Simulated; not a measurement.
Reactions of CH$_{7}$BFGeN (`N[B]([GeH3])CF`).

Gas-phase electronic energies from the program, PBE0-D4/def2-TZVP geometries. CBS: MP2 limit from def2 TZ/QZ plus the TZ coupled-cluster correction, frozen cores. For Ge outer-core shells are correlated without core-valence functions, which leaves a few kJ/mol of doubt a bond. Scalar relativity is left out up to krypton. One conformer a species, not always the lowest.

Question: Order these by ΔE at CCSD(T)/CBS, lowest first. (Estimate.)
A. `N[B]([GeH3])CF` → `B[NH][GeH]([CH3])[F]`
B. `N[B]([GeH3])CF` + `C=CC[SiH2]F` → `C=CB(N)CF` + `F[SiH2][CH2][GeH3]`
C. `N[B]([GeH3])CF` + `C[SiH](F)F` → `F[SiH](F)[CH2][GeH3]` + `NBCF`
D. `N[B]([GeH3])CF` → `B[N]([GeH3])CF`

Answer: A (-180.4 kJ/mol), B (-40.9 kJ/mol), C (-6.8 kJ/mol), D (+28.6 kJ/mol).

Largest T1 diagnostic: 0.013, for `B[N]([GeH3])CF`.

Wall times of runs on species here: PBE0-D4/def2-TZVP vibrational analysis (5 runs), 81 s to 4.8 min each. They ran on 2 to 4 threads of various AMD EPYC and Arm Neoverse processors (where recorded), plus one NVIDIA H100 GPU for one of the runs. Some shared hosts and GPUs; development build.
